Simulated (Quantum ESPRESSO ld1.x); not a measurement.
Values are calculated unless marked as measured or tabulated.
Task: The mean radii <r> (bohr) of the occupied orbitals of an atom or ion are listed with their occupations. Level of theory: scalar-relativistic Kohn-Sham, BLYP, spin-unpolarised, spherical densities, point nucleus (ld1.x of Quantum ESPRESSO 7.5).

orbital  occ.      <r>
1s          2  0.01431
2s          2  0.06016
2p          6  0.05562
3s          2   0.1552
3p          6   0.1588
3d         10   0.1442
4s          2   0.3376
4p          6   0.3625
4d         10   0.3774
4f         14   0.3787
5s          2   0.7136
5p          6   0.8044
5d         10   0.9602
6s          2    1.587
6p          6    1.927

Name the element and its charge.

Result: Z = 89, actinium, charge +3: Ac3+ in [Rn]. The 1s radius gives Z: for a bare nucleus <r> = (2 gamma + 1)/(2Z) with gamma = sqrt(1 - (Z/c)^2), 0.01416 bohr for Z = 89, and screening makes it slightly larger (0.01431 here). The occupations add up to 86, and the charge is Z minus that.

Cost: the calculation behind this needed 0.86 s on one thread of Intel Xeon at 2.6 GHz. The host was shared with other jobs.
